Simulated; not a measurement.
The numbers below are computed, except where a source is named.
All-electron atom: Rf I in [Rn] 5f14 6d2 7s2 (the NIST ground configuration).

Level of theory: Dirac Kohn-Sham, BLYP, spin-unpolarised, spherical densities, finite nucleus; open shells fill j = l - 1/2 first; Fermi nuclear charge, rms radius 5.95 fm (estimated from 0.836 A^(1/3) + 0.57 fm) (a radial shooting solver on a logarithmic mesh with Libxc functionals).

Energy parts (Ry):
total: -77429.1279
kinetic: 102718.1517
electron-nucleus: -207239.2343
Hartree: 28306.5037
exchange-correlation: -1214.5491

Orbitals (lengths in bohr, moments of r in powers of bohr):
| orbital | occ. | eigenvalue (Ry) | <r^4> | <r> |
|---|---|---|---|---|
| 1s1/2 | 2 | -11548.97 | 9.893e-08 | 0.01125 |
| 2s1/2 | 2 | -2265.726 | 0.00001250 | 0.04625 |
| 2p1/2 | 2 | -2198.982 | 6.791e-06 | 0.03662 |
| 2p3/2 | 4 | -1670.294 | 0.00001646 | 0.04863 |
| 3s1/2 | 2 | -593.4009 | 0.0004451 | 0.1214 |
| 3p1/2 | 2 | -561.7092 | 0.0003663 | 0.1130 |
| 3p3/2 | 4 | -436.0717 | 0.0006946 | 0.1344 |
| 3d3/2 | 4 | -386.3146 | 0.0004254 | 0.1150 |
| 3d5/2 | 6 | -362.9752 | 0.0005050 | 0.1211 |
| 4s1/2 | 2 | -161.5826 | 0.008541 | 0.2613 |
| 4p1/2 | 2 | -146.5394 | 0.008392 | 0.2575 |
| 4p3/2 | 4 | -111.8394 | 0.01469 | 0.2977 |
| 4d3/2 | 4 | -88.20938 | 0.01439 | 0.2904 |
| 4d5/2 | 6 | -82.20585 | 0.01660 | 0.3016 |
| 4f5/2 | 6 | -51.07283 | 0.01470 | 0.2826 |
| 4f7/2 | 8 | -49.36696 | 0.01572 | 0.2879 |
| 5s1/2 | 2 | -38.18690 | 0.1336 | 0.5259 |
| 5p1/2 | 2 | -31.78793 | 0.1511 | 0.5389 |
| 5p3/2 | 4 | -22.47798 | 0.2686 | 0.6222 |
| 5d3/2 | 4 | -13.13247 | 0.3951 | 0.6730 |
| 5d5/2 | 6 | -11.77291 | 0.4656 | 0.7006 |
| 5f5/2 | 6 | -1.31873 | 2.229 | 0.9311 |
| 5f7/2 | 8 | -1.09970 | 2.647 | 0.9622 |
| 6s1/2 | 2 | -5.56683 | 3.100 | 1.145 |
| 6p1/2 | 2 | -3.57693 | 4.824 | 1.263 |
| 6p3/2 | 4 | -2.08363 | 11.24 | 1.546 |
| 6d3/2 | 2 | -0.16870 | 195.8 | 2.727 |
| 6d5/2 | 0 | -0.10774 | 369.9 | 3.109 |
| 7s1/2 | 2 | -0.40540 | 254.3 | 3.320 |

The highest occupied level is 6d3/2 at -2.295 eV. The density falls to 0.001 e/bohr^3 at r = 4.97 bohr. The electron density at the nucleus is 1.719e+07 e/bohr^3.

Timing: the calculation behind this took 0.37 s on one thread (processor not recorded).
